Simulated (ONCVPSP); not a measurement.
**Pseudopotential generation for mercury (Hg): ONCV, LDA (Perdew-Zunger), scalar-relativistic.**

The input file (ONCVPSP 4.0.1):

```
# ATOM AND REFERENCE CONFIGURATION
# atsym  z   nc   nv     iexc    psfile
  Hg 80.00   13    1        3      upf
#
#   n    l    f
    1    0    2.00
    2    0    2.00
    2    1    6.00
    3    0    2.00
    3    1    6.00
    3    2   10.00
    4    0    2.00
    4    1    6.00
    4    2   10.00
    4    3   14.00
    5    0    2.00
    5    1    6.00
    5    2   10.00
    6    0    1.00
#
# PSEUDOPOTENTIAL AND OPTIMIZATION
# lmax
    2
#
#   l,   rc,      ep,       ncon, nbas, qcut
    0    1.65    0.00    4    7    4.30
    1    2.00    0.09    4    9    4.50
    2    1.65    0.04    4    7    6.50
#
# LOCAL POTENTIAL
# lloc, lpopt,  rc(5),   dvloc0
    0    5    1.65    0.00
#
# VANDERBILT-KLEINMAN-BYLANDER PROJECTORs
# l, nproj, debl
    0    0    0.80
    1    2    3.60
    2    1    2.10
#
# MODEL CORE CHARGE
# icmod, fcfact, rcfact
    1    0.20    0.00
#
# LOG DERIVATIVE ANALYSIS
# epsh1, epsh2, depsh
   -2.00    5.00    0.02
#
# OUTPUT GRID
# rlmax, drl
    6.00    0.01
#
# TEST CONFIGURATIONS
# ncnf
    4
# nvcnf
#   n    l    f
    1
    6    0    2.00
#
    1
    6    0    1.50
#
    2
    6    0    1.00
    6    1    1.00
#
    2
    6    0    0.00
    6    1    2.00
#
```

Command:

```bash
oncvpsp.x < Hg.dat > Hg.out
```

The program printed (shortened: citation, most of the input echo, consistency checks and plot data are left out):

```
ONCVPSP  (Optimized Norm-Conservinng Vanderbilt PSeudopotential)
scalar-relativistic version 4.0.1

#   n    l    f        energy (Ha)
    1    0    2.00    -3.0550090E+03
    2    0    2.00    -5.4176654E+02
    2    1    6.00    -4.6734096E+02
    3    0    2.00    -1.2880584E+02
    3    1    6.00    -1.0730943E+02
    3    2   10.00    -8.4673392E+01
    4    0    2.00    -2.8556785E+01
    4    1    6.00    -2.1508143E+01
    4    2   10.00    -1.3149008E+01
    4    3   14.00    -3.8750501E+00
    5    0    2.00    -4.6927005E+00
    5    1    6.00    -2.7899522E+00
    5    2   10.00    -7.0192625E-01
    6    0    1.00    -5.5533044E-01

Reference configufation results
  iterations    23
  all-electron total energy (Ha)   -1.96115774D+04

Begin loop to  construct optimized pseudo wave functions
and semi-local pseudopoentials for all angular momenta

Calculating optimized projector #   1

 for l=   0

    Fraction of norm inside rc  0.135067
    Optimizing pswf for qcut=   4.31 a_B^-1,  ecut=   9.30 Ha

optimize: ERROR ps0norm > uunorm, code will stop
```

The run stopped because the continuity conditions at rc already need more norm inside rc than the all-electron wave has, so norm conservation cannot be met.

The run took about 0.25 s on one core of a shared server CPU.
